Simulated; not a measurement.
Reaction (redistribution): `F[SiH2]N[SiH2]Cl` + `B[SiH](F)C=C` → `B[SiH2]Cl` + `C=C[SiH](F)N[SiH2]F`

Isolated molecules relaxed with PBE0-D4/def2-TZVP; ΔE leaves out vibrations. CBS: MP2 limit from def2 TZ/QZ plus the TZ coupled-cluster correction, frozen cores. DFT in def2-TZVPP. B3LYP here is the variant with VWN-RPA as its local correlation; programs differ in this. Each species was taken in one conformer, which may not be the lowest.

`F[SiH2]N[SiH2]Cl`:

Z-matrix (Å, degrees):
```
Si
N 1 1.713
F 1 1.598 2 112.4
H 1 1.479 2 109.3 3 117.5
H 1 1.478 2 107.9 3 -118.1
Si 2 1.716 1 128.2 3 91.8
H 2 1.012 1 115.8 3 -78.8
Cl 6 2.058 2 112.8 1 -95.8
H 6 1.477 2 107.7 1 22.8
H 6 1.479 2 109.9 1 146.2
```

`B[SiH](F)C=C`:

Z-matrix (Å, degrees):
```
Si
F 1 1.609
C 1 1.857 2 107.3
B 1 2.002 2 112.7 3 119.9
H 1 1.492 2 106.9 3 -118.6
C 3 1.331 1 122.7 2 7.4
H 3 1.089 1 118.6 2 -173.9
H 4 1.197 1 118.7 2 178.2
H 4 1.195 1 123.7 2 -3.7
H 6 1.086 3 121.6 1 -1.2
H 6 1.086 3 122.1 1 179.4
```

`B[SiH2]Cl`:

```xyz
7

B    -0.172   -1.004    0.697
Si    0.035    0.666   -0.388
Cl    1.587    0.585   -1.747
H    -1.041   -1.037    1.519
H     0.521   -1.967    0.567
H    -1.215    0.927   -1.153
H     0.286    1.829    0.505
```

`C=C[SiH](F)N[SiH2]F`:

Z-matrix (Å, degrees):
```
Si
C 1 1.845
N 1 1.717 2 109.9
F 1 1.602 2 107.1 3 121.0
H 1 1.481 2 114.5 3 -121.9
C 2 1.331 1 122.6 3 -122.6
H 2 1.089 1 118.9 3 57.4
Si 3 1.712 1 128.6 2 24.1
H 3 1.011 1 115.7 2 -153.6
H 6 1.086 2 122.1 1 180.0
H 6 1.086 2 121.5 1 0.1
F 8 1.602 3 111.5 1 -86.8
H 8 1.477 3 109.8 1 31.0
H 8 1.480 3 109.0 1 155.9
```

| level | ΔE (kJ/mol) | difference from CCSD(T)/CBS |
| --- | --- | --- |
| r2SCAN-D4 | -16.4 | 0.7 |
| PBE0-D4 | -16.9 | 0.2 |
| B3LYP-D4 | -16.2 | 0.9 |
| ωB97X-V | -17.5 | -0.4 |
| ωB97M-V | -18.1 | -1.0 |
| B2PLYP | -14.8 | 2.3 |
| B3LYP | -13.6 | 3.5 |
| HF/def2-TZVPP | -16.4 | 0.7 |
| MP2/def2-TZVPP | -16.4 | 0.7 |
| SCS-MP2/def2-TZVPP | -15.9 | 1.2 |
| CCSD/def2-TZVPP | -17.5 | -0.4 |
| CCSD(T)/def2-TZVPP | -17.4 | -0.3 |
| MP2/def2-QZVPP | -16.1 | 1.0 |
| SCS-MP2/def2-QZVPP | -15.6 | 1.5 |
| HF/CBS(def2) | -16.1 | 1.0 |
| MP2/CBS(def2) | -16.1 | 1.0 |
| CCSD(T)/CBS | -17.1 | 0 |

Largest T1 diagnostic among the species: 0.012.

CCSD(T)/CBS has its own doubt, a few kJ/mol and more with outer-core shells, so smaller differences from it don't rank the levels.

Wall times of runs on species here (7 to 14 atoms): PBE0-D4/def2-TZVPP single point (4 runs), 1.6 to 4.3 s each on 2 to 4 threads, plus one NVIDIA H100 GPU for one of the runs; B97M-V/def2-TZVPP single point (2 runs), 6.5 to 7.5 s each on 2 to 4 threads; MP2/def2-QZVPP single point (4 runs), 7 to 21 s each on 2 to 4 threads, plus one NVIDIA H100 GPU for one of the runs; PBE0-D4/def2-TZVP vibrational analysis (2 runs), 45 s to 1.9 min each on 2 to 4 threads. They ran on various AMD EPYC and Arm Neoverse processors (where recorded). Some hosts and some GPUs were shared with other jobs. The program was a development build.
